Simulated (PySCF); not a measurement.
A species of formula C10H14 has this rotational fingerprint, computed with PBE0/pcSseg-1 in PySCF (dipole) on a GFN2-xTB geometry, gas phase:

* Rotational constants: A = 2586, B = 963.1, C = 829.1 MHz
* Dipole components: |μa| = 0.42 D, |μb| = 0.02 D, |μc| = 0.00 D
* Inertial defect: -110.67 u·Å²
* κ: -0.85

**Question.** Which candidate fits, each taken in the one conformer that was computed?
A. `[CH2:1]=[C:2]1[CH2:3][C@:4]1([C:5]#[C:6][CH3:7])[CH2:8][CH2:9][CH3:10]` with C3–C4–C8–C9 -147°, C4–C8–C9–C10 180°
B. `CC(C)(C)c1ccccc1` (tert-butylbenzene)
C. `[CH3:1][CH:2]([CH3:3])[C:4]1=[CH:5][CH:6]=[CH:7][CH2:8][CH:9]=[CH:10]1` with C1–C2–C4–C5 130°, C4–C5–C6–C7 36°, C6–C7–C8–C9 -70°, C7–C8–C9–C10 71°, C2–C4–C10–C9 150°

**Answer.** B. It is CC(C)(C)c1ccccc1, an asymmetric top, point group Cs. The candidates at the same level (rigid rotor, commonest isotopes):

```csv
SMILES,A (MHz),B (MHz),C (MHz),μa (D),μb (D),μc (D),Δ (u·Å²),point group,rotor
CC(C)(C)c1ccccc1,2586,963.1,829.1,0.42,0.02,0.00,-110.67,Cs,asymmetric top
CC(C)C1=CC=CCC=C1,2572,923.0,808.4,0.12,0.18,0.08,-118.88,C1,asymmetric top
C=C1C[C@]1(C#CC)CCC,1294,953.0,656.7,0.25,0.24,0.07,-151.19,C1,asymmetric top
```

`CC(C)C1=CC=CCC=C1` has B 4 % too low; `C=C1C[C@]1(C#CC)CCC` has A 50 % too low. In the right answer the mirror of this Cs structure is the ab plane, so μc vanishes by symmetry. No structure here is proved a minimum.

Timing: 3 timed runs behind this (PBE0/pcSseg-1 NMR shielding; inputs of 24 atoms) took 55 s to 2.5 min of wall time each, on one thread of Arm Neoverse V1 (where recorded). Some hosts were shared with other jobs.
